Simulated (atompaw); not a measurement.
## Logarithmic derivatives: Am, PAW (atompaw)

- Element: Am (Z = 95)
- Generator: atompaw 4.2.0.5
- Type: PAW
- Functional: PBEsol
- Relativity: scalar-relativistic
- Frozen core: [Xe] 4f14 5d10
- Valence charge: 17
- Reference configuration: 5f7 6s2 6p6 6d0 7s2 7p0
- Partial waves: 6s (bound); 7s (bound); 6p (bound); 7p (bound, empty); 6d (bound, empty); 6d channel at 0.6 Ry; 5f (bound); 5f channel at 0.35 Ry
- Local potential: bessel scheme, radius 2.80 bohr
- Core correction: smooth core density matched at 2.95 bohr
- Augmentation charge: sinc compensation charge, radius 2.30 bohr; PAW radius 3.00 bohr; waves and projectors: bloechl

The phase is arctan(r·u′/u) with u = r·R(r), unwrapped; energies in Ry, scanned from -6 to 5 Ry. A pole is an energy at which the radial function vanishes at the test radius. The pseudo phase is shifted by a multiple of π to meet the all-electron one at the reference energy, and phase errors are pseudo minus all-electron; the curves can meet again beyond the range given. Levels narrower than the energy grid can be missing from the lists of poles.

Question: For each channel, where are the poles, and over which energies does the pseudopotential scatter like the atom?

Answer:

```
channel  radius (bohr)  reference energy (Ry)  poles, all-electron  poles, pseudo  unbroken range about the reference energy with phases within 0.05 rad  phase error 1 Ry above the reference energy (rad)
      s           3.01                  -0.29          -3.70, 2.31    -3.70, 2.24                                                              below 4.1                                             -0.003
      p           3.01                  -0.07          -1.48, 4.14    -1.48, 4.08                                                        the whole range                                             -0.001
      d           3.01                  -0.09                 0.94     0.94, 1.85                                                              below 1.6                                             -0.000
      f           3.01                  -0.19          -0.10, 3.95    -0.10, 4.44                                                              below 1.6                                             +0.001
```

Phases in the s channel:

| E (Ry) | all-electron | pseudo |
| --- | --- | --- |
| -6.00 | 1.421 | 1.421 |
| -5.76 | 1.417 | 1.417 |
| -5.52 | 1.412 | 1.412 |
| -5.28 | 1.407 | 1.407 |
| -5.04 | 1.401 | 1.401 |
| -4.80 | 1.393 | 1.393 |
| -4.56 | 1.384 | 1.384 |
| -4.32 | 1.371 | 1.371 |
| -4.08 | 1.344 | 1.344 |
| -3.84 | 1.162 | 1.162 |
| -3.60 | -1.684 | -1.684 |
| -3.36 | -1.739 | -1.739 |
| -3.12 | -1.761 | -1.761 |
| -2.88 | -1.778 | -1.778 |
| -2.64 | -1.794 | -1.794 |
| -2.40 | -1.811 | -1.812 |
| -2.16 | -1.831 | -1.831 |
| -1.92 | -1.855 | -1.855 |
| -1.68 | -1.883 | -1.884 |
| -1.44 | -1.921 | -1.921 |
| -1.20 | -1.971 | -1.971 |
| -0.96 | -2.042 | -2.042 |
| -0.72 | -2.152 | -2.153 |
| -0.48 | -2.340 | -2.340 |
| -0.24 | -2.688 | -2.688 |
| 0.00 | -3.277 | -3.278 |
| 0.24 | -3.854 | -3.856 |
| 0.48 | -4.190 | -4.192 |
| 0.72 | -4.371 | -4.374 |
| 0.96 | -4.479 | -4.482 |
| 1.20 | -4.551 | -4.554 |
| 1.44 | -4.602 | -4.605 |
| 1.68 | -4.641 | -4.645 |
| 1.92 | -4.672 | -4.677 |
| 2.16 | -4.698 | -4.704 |
| 2.40 | -4.721 | -4.728 |
| 2.64 | -4.742 | -4.751 |
| 2.88 | -4.762 | -4.773 |
| 3.12 | -4.781 | -4.795 |
| 3.36 | -4.801 | -4.819 |
| 3.60 | -4.822 | -4.846 |
| 3.84 | -4.844 | -4.878 |
| 4.08 | -4.871 | -4.919 |
| 4.32 | -4.902 | -4.976 |
| 4.56 | -4.941 | -5.062 |
| 4.80 | -4.994 | -5.213 |

Cost: the atompaw run behind this took 11 s of wall time on one thread (processor not recorded).
